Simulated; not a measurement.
Someone proposes this structure and relaxes it. [InH2]+, start shape: bent 150.

```xyz
3

In     0.0000     0.0000    -0.3080
H      1.7240     0.0000     0.1540
H     -1.7240     0.0000     0.1540
```
Charge +1, spin multiplicity 1.

The numbers are results of frozen-core CCSD(T)/def2-TZVP with def2 ECPs, restricted, not measurements.

After 5 energy evaluations the energy has fallen by 9.01 kcal/mol and the intended bonds are there, in a shape that is linear. The end point (D∞h): minimum.

Final geometry:
```xyz
3

In     0.0000     0.0000     0.0000
H      1.6681     0.0000     0.0000
H     -1.6681     0.0000     0.0000
```

Frozen orbitals beyond the core potentials: 4. Bonds are judged by distance (1.2 times the sum of covalent radii, 1.32 for bridging hydrogen, 1.5 where pieces are held stiffly; atoms across a flat four-ring of two O, N, S or halogen bridges, and doubly bridged s-block atoms, are not joined).
